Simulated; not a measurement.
The gradient vanishes at this geometry of Mo(O)2(OH)2.

```xyz
7

Mo     0.2895    -0.0491     0.1393
O      1.6269     0.8152    -0.8733
O      1.4116    -0.7911     1.1923
O     -0.7252    -1.4112    -0.6902
H     -0.6052    -1.7407    -1.5881
O     -0.9307     1.3538     0.4951
H     -1.0668     1.8231     1.3251
```
Charge 0, spin multiplicity 3.

Question: Minimum or saddle, according to B3LYP (VWN5)/def2-TZVP with def2 ECPs, unrestricted?

Answer: Minimum. Harmonic wavenumbers (cm⁻¹): 58, 150, 186, 198, 222, 260 (the lowest ones). At this level the state lies 3.27 eV above the end found at multiplicity 1. At this point <S²> = 2.02. Spin–orbit coupling is left out, which matters for heavy atoms.
